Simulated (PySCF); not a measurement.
## Heteronuclear NMR

Numbering as in the mapped SMILES `[CH2:1]=[CH:2][c:3]1[cH:4][n:5][n:6]([SiH:7]([CH3:8])[CH3:9])[n:10]1`; H(Xn) means a hydrogen on atom n. Ha(C1) is cis to C3; Hb(C1) is trans to C3.

Equivalent nuclei averaged, one conformer, no solvent model, relativity neglected. PBE0/pcSseg-1 with gauge-including orbitals; GFN2-xTB geometry; PySCF 2.14.

Task: What are the $^{29}$Si shifts?

Result: 
| atoms | environment | σ (ppm) | δ (ppm) |
| --- | --- | --- | --- |
| Si7 | silicon bonded to 2 C, N, H | 350.2 | -7.9 |

Shieldings were converted by a linear fit to measured shifts: $^{29}$Si (scatter 8.9 ppm rms, 25.8 ppm with the 6 outliers that the fit left out vs TMS, solution or neat liquid). A few per cent of atoms miss by over 2 rms, more outside the fitted compound classes.

On a 600 MHz spectrometer $^{29}$Si resonates near 119.2 MHz, so 1 ppm is 119.2 Hz.

Task: Where does $^{15}$N resonate?

Result: 
```csv
atoms,environment,σ (ppm),δ (ppm)
N5,pyridine-type nitrogen of an azole,-111.1,-45.7
N10,pyridine-type nitrogen of an azole,-98.9,-57.0
N6,pyrrole-type ring nitrogen,-16.7,-132.6
```

Shieldings were converted by a linear fit to measured shifts: $^{15}$N: δ = -148.07 − 0.921σ (rms 6.3 ppm, 71 shifts vs CH3NO2, solution or neat liquid). A few per cent of atoms miss by over 2 rms, more outside the fitted compound classes.

On a 300 MHz spectrometer $^{15}$N resonates near 30.4 MHz, so 1 ppm is 30.4 Hz.

Time and hardware: the PBE0/pcSseg-1 NMR shielding run behind this (21 atoms in its input) took 64 s of wall time on one thread of Arm Neoverse V1, with a peak memory of 1 GiB. The host was shared, so the time is rough.
